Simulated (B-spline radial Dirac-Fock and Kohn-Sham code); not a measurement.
Scattering functions of S²⁻

System: S²⁻ in the configuration 1s2 2s2 2p6 3s2 3p6, inside a Watson sphere of charge +2 and radius 1.84 Å (a model of the Madelung potential; inside it an electron's potential energy is lowered by 15.7 eV).

The computed values come from a radial atomic solver: relativistic Hartree-Fock (Dirac-Fock) wave functions, averaged over the configuration. f₀ is the Fourier transform of the spherical electron density, S the Waller-Hartree incoherent function, and s = sin θ/λ.

```csv
s (Å⁻¹),f₀,S
0,18.000,0.000
0.05,17.110,1.142
0.1,15.026,3.323
0.15,12.805,5.221
0.2,11.040,6.723
0.25,9.801,7.899
0.3,8.946,8.782
0.35,8.327,9.452
0.4,7.839,10.001
0.45,7.417,10.489
0.5,7.025,10.948
0.6,6.265,11.815
0.7,5.513,12.614
0.8,4.794,13.326
0.9,4.140,13.942
1,3.571,14.463
1.1,3.092,14.896
1.2,2.700,15.251
1.4,2.133,15.783
1.6,1.780,16.150
1.8,1.558,16.420
2,1.411,16.635
2.5,1.182,17.045
3,1.008,17.345
3.5,0.849,17.562
4,0.704,17.712
5,0.473,17.877
6,0.316,17.947
```

f₀ starts at the number of electrons, 18, and has fallen to half at s ≈ 0.30 Å⁻¹. The sum of ⟨r²⟩ over the electrons is 51.62 bohr².
